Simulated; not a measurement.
Ts0.3+, 116.7 electrons, occupied as [Rn] 5f14 6d10 7s(up 1, down 0.7) 7p5 (fractional occupations, a model configuration). Calculated with a radial shooting solver on a logarithmic mesh with Libxc functionals: scalar-relativistic Kohn-Sham, PBE, spin-polarised, spherical densities, finite nucleus; open shells are filled with parallel spins first (spin-orbit coupling, left out, can overturn this in heavy ions); Fermi nuclear charge, rms radius 6.13 fm (estimated from 0.836 A^(1/3) + 0.57 fm).

Radial electron density D(r) = 4 pi r^2 rho(r):

```
   r/bohr * D(r) (the largest magnitude, 248, reaches the edge; | marks zero)
 0.002439 |                                    *
 0.002862 |                                      *
 0.003359 |                                        *
 0.003941 |                                         *
 0.004588 |                                          *
 0.005385 |                                         *
 0.006319 |                                       *
 0.007415 |                                     *
 0.008633 |                                   *
  0.01013 |                                  *
  0.01189 |                                  *
  0.01395 |                                    *
  0.01637 |                                        *
  0.01906 |                                             *
  0.02237 |                                                  *
  0.02625 |                                                      *
   0.0308 |                                                      *
  0.03586 |                                                   *
  0.04208 |                                              *
  0.04938 |                                           *
  0.05795 |                                            *
  0.06746 |                                                 *
  0.07917 |                                                      *
   0.0929 |                                                     *
    0.109 |                                               *
   0.1269 |                                        *
   0.1489 |                                     *
   0.1748 |                                         *
   0.2051 |                                           *
   0.2388 |                                     *
   0.2802 |                           *
   0.3288 |                   *
   0.3859 |                 *
   0.4528 |                  *
   0.5272 |                 *
   0.6186 |             *
    0.726 |         *
    0.852 |       *
   0.9918 |     *
    1.164 |    *
    1.366 |  *
    1.603 | *
    1.866 | *
     2.19 |*
     2.57 |*
    3.016 *
    3.511 *
     4.12 *
    4.835 *
    5.673 *
    6.605 *
    7.751 *
    9.096 *
```

D(r) has 5 maxima, at r = 0.00448, 0.0287, 0.0851, 0.199, 0.453 bohr, and minima at 0.0112, 0.0514, 0.144, 0.371 bohr, inside which lie 1.76, 10.41, 30.25, 62.69 electrons.

Time and hardware: the calculation behind this took 0.36 s of wall time on one thread (processor not recorded).
